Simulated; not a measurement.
Values are calculated unless marked as measured or tabulated.
All-electron atom: La2+ in [Kr] 4d10 5s1.75 5p6 5d1 6p0.25 (fractional occupations, a model configuration).

Level of theory: Dirac Kohn-Sham, BP86, spin-unpolarised, spherical densities, finite nucleus; open shells fill j = l - 1/2 first; Fermi nuclear charge, rms radius 4.855 fm (a radial shooting solver on a logarithmic mesh with Libxc functionals).

Energy parts (eV):
total: -231228.27
kinetic: 247431.01
electron-nucleus: -561706.39
Hartree: 88621.46
exchange-correlation: -5574.36

Orbitals (lengths in bohr, moments of r in powers of bohr; r(max) is where P^2 peaks):
orbital  occ.  eigenvalue (eV)   r(max)   <1/r>
1s1/2       2        -38736.72  0.01607   62.02
2s1/2       2        -6176.412  0.09108   14.59
2p1/2       2        -5826.290  0.06949   14.57
2p3/2       4        -5412.991  0.07466   13.25
3s1/2       2        -1332.732   0.2606   5.254
3p1/2       2        -1185.022   0.2472   5.166
3p3/2       4        -1104.481   0.2585   4.837
3d3/2       4        -845.5757   0.2082   4.700
3d5/2       6        -828.3472   0.2114   4.616
4s1/2       2        -280.7979   0.6085   2.172
4p1/2       2        -226.4350   0.6190   2.068
4p3/2       4        -209.2842   0.6431   1.961
4d3/2       4        -120.1315   0.6672   1.742
4d5/2       6        -117.1528   0.6752   1.716
5s1/2    1.75         -53.0215    1.405  0.8593
5p1/2       2         -38.0920    1.534  0.7625
5p3/2       4         -35.4973    1.599  0.7257
5d3/2       1         -15.8522    2.092  0.5120
5d5/2       0         -15.5946    2.121  0.5046
6p1/2    0.25         -10.7392    3.959  0.2940
6p3/2       0         -10.3316    4.111  0.2836

The highest occupied level is 6p1/2 at -10.739 eV. The configuration is held as typed, so some empty levels lie below it. The electron density at the nucleus is 3.518e+05 e/bohr^3. The density falls to 0.001 e/bohr^3 at r = 4.10 bohr.

Timing: the run behind this took 0.11 s on one thread (processor not recorded).
